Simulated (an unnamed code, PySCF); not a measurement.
Isomers of H6OSi3. Gas-phase values, no solvent. One relaxed conformer stands for each flexible species; it need not be the lowest. Strings in code marks are SMILES.

Quantity: electronic energy of isomers of H6OSi3 relative to `O1[SiH2][SiH2][SiH2]1`, in eV. The restricted reference of `[SiH2]=[SiH]O[SiH3]`, `O[Si](=[SiH2])[SiH3]`, `O/[SiH]=[SiH]/[SiH3]` and `O/[SiH]=[SiH]\[SiH3]` is unstable towards unrestricted orbitals.

Level 1: frozen-core MP2/cc-pVTZ // r2SCAN-D4/def2-TZVP (unnamed code)
Level 2: PBE/6-31G* // r2SCAN-D4/def2-TZVP (PySCF)
Level 3: frozen-core MP2/6-31G* // r2SCAN-D4/def2-TZVP (PySCF)
Level 4: HF/cc-pVTZ // r2SCAN-D4/def2-TZVP (unnamed code)

```csv
species,level 2,level 3,level 4
`O[Si](=[SiH2])[SiH3]` (H–O–Si–Si torsion 29°),1.90,2.26,2.42
`O/[SiH]=[SiH]\[SiH3]` (H–O–Si–Si torsion 156°),1.88,2.22,2.35
`O/[SiH]=[SiH]/[SiH3]` (H–O–Si–Si torsion 22°),1.78,2.13,2.29
`[SiH2]=[SiH]O[SiH3]` (Si–Si–O–Si torsion 24°),1.26,1.27,1.30
`O=[SiH][SiH2][SiH3]` (O–Si–Si–Si torsion 8°),1.61,1.70,2.13
```

**Question.** What does level 1 give for each, and how far do the other levels lie from it on average?

**Answer.** 
- `O[Si](=[SiH2])[SiH3]` (H–O–Si–Si torsion 29°): 2.17
- `O/[SiH]=[SiH]\[SiH3]` (H–O–Si–Si torsion 156°): 2.04
- `O/[SiH]=[SiH]/[SiH3]` (H–O–Si–Si torsion 22°): 1.95
- `[SiH2]=[SiH]O[SiH3]` (Si–Si–O–Si torsion 24°): 1.27
- `O=[SiH][SiH2][SiH3]` (O–Si–Si–Si torsion 8°): 1.87
Mean absolute difference from level 1, which has limits of its own, over these rows (drawn at random from the members that have all these levels): level 2 0.177 eV, level 3 0.123 eV, level 4 0.237 eV.
